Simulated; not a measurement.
Isolated molecules relaxed with PBE0-D4/def2-TZVP; ΔE leaves out vibrations. CBS: MP2 limit from def2 TZ/QZ plus the TZ coupled-cluster correction, frozen cores. This one scheme is used for every species. Functionals use def2-TZVPP.

`CC#N` + `[F][Al]([F])[F]` → `CC#[N+][Al-]([F])([F])[F]`  (adduct formation)

CCSD(T)/CBS gives -135.1 kJ/mol.

Task: Another level gave -127.2 kJ/mol. Which?
A. ωB97X-V/def2-TZVPP
B. BLYP/def2-TZVPP
C. r2SCAN0-D4/def2-TZVPP
D. BLYP-D4/def2-TZVPP

Result: D. BLYP-D4 -127.2, r2SCAN0-D4 -144.2, ωB97X-V -135.6, BLYP -114.4 kJ/mol.

Largest T1 diagnostic among the species: 0.013.

From BLYP to BHLYP (50 % exact exchange), in def2-TZVPP and without D4, ΔE moves by −22.2 kJ/mol. The D4 term adds −9.9 kJ/mol with B3LYP and −5.6 kJ/mol with PBE0; it sums over pairs of atoms, weighted by their polarisabilities, and B3LYP, whose exchange is more repulsive, gets the larger term. Leaving LDA and LC-ωPBE aside and taking each functional with its dispersion term where it has one, the values, not all of them listed here, spread over 19.5 kJ/mol, from BHLYP-D4 to revPBE-D4. LDA lies −31.9 kJ/mol from PBE without D4.

B3LYP here is the variant with VWN-RPA as its local correlation; programs differ in this.

CCSD(T)/CBS has its own doubt, a few kJ/mol and more with outer-core shells, so smaller differences from it don't rank the levels.

Wall-clock times of runs on species here (4 to 10 atoms): revPBE-D4/def2-TZVPP single point (3 runs), 0.25 to 1.9 s each; BHLYP-D4/def2-TZVPP single point (3 runs), 0.35 to 3.2 s each; wB97X-V/def2-TZVPP single point (3 runs), 0.75 to 7.5 s each; PBE0-D4/def2-TZVP vibrational analysis (2 runs), 12 s to 2.7 min each. They ran on 4 threads of various AMD EPYC, Arm Neoverse and Intel Xeon processors. The hosts were shared, and the program was a development build.
